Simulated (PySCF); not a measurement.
C₂H₅NO₂Si. Atoms are numbered in the order given.

```xyz
11

Si     0.7872    -0.5322     0.0000
N      0.2930     1.1088     0.0000
C     -0.1648     2.2171     0.0000
O     -0.5953     3.3059     0.0000
O     -0.5923    -1.4485     0.0000
C     -0.6336    -2.8579     0.0000
H      1.5995    -0.7879     1.2206
H      1.5995    -0.7879    -1.2206
H     -0.1460    -3.2862    -0.8959
H     -1.6869    -3.1773     0.0000
H     -0.1460    -3.2862     0.8959
```
Charge 0, spin multiplicity 1.

Coordinates come from a B3LYP-D3(BJ)/def2-SVP optimisation. One conformer was computed; it need not be the lowest.

Calculation: PBE/def2-TZVP run with PySCF.

ESP charges are fitted to the potential on shells at 1.4 to 2.0 van der Waals radii. Atomic charges (e):

| atom | Mulliken | ESP fit | Löwdin | meta-Löwdin | IAO |
|---|---|---|---|---|---|
| Si1 | 0.36 | 0.53 | 0.11 | 0.95 | 1.11 |
| N2 | -0.15 | -0.47 | 0.09 | -0.47 | -0.55 |
| C3 | 0.18 | 0.60 | -0.36 | 0.46 | 0.50 |
| O4 | -0.18 | -0.35 | 0.20 | -0.32 | -0.34 |
| O5 | -0.29 | -0.23 | 0.08 | -0.58 | -0.62 |
| C6 | -0.22 | -0.30 | -0.38 | -0.13 | -0.22 |
| H7 | -0.04 | -0.08 | -0.03 | -0.12 | -0.15 |
| H8 | -0.04 | -0.08 | -0.03 | -0.12 | -0.15 |
| H9 | 0.12 | 0.12 | 0.11 | 0.11 | 0.13 |
| H10 | 0.13 | 0.15 | 0.11 | 0.13 | 0.16 |
| H11 | 0.12 | 0.12 | 0.11 | 0.11 | 0.13 |

Problem. Give the Mayer and Wiberg (Löwdin basis) orders of the bonds. (The exact figures need the calculation; the answer reports its results.)

Solution. 
| bond | Mayer | Wiberg |
|---|---|---|
| Si1–N2 | 1.14 | 1.33 |
| N2–C3 | 2.01 | 2.47 |
| C3–O4 | 2.13 | 2.84 |
| Si1–O5 | 1.22 | 1.59 |
| O5–C6 | 0.98 | 1.53 |
| Si1–H7 | 0.91 | 0.92 |
| Si1–H8 | 0.91 | 0.92 |
| C6–H9 | 0.96 | 0.94 |
| C6–H10 | 0.96 | 0.94 |
| C6–H11 | 0.96 | 0.94 |
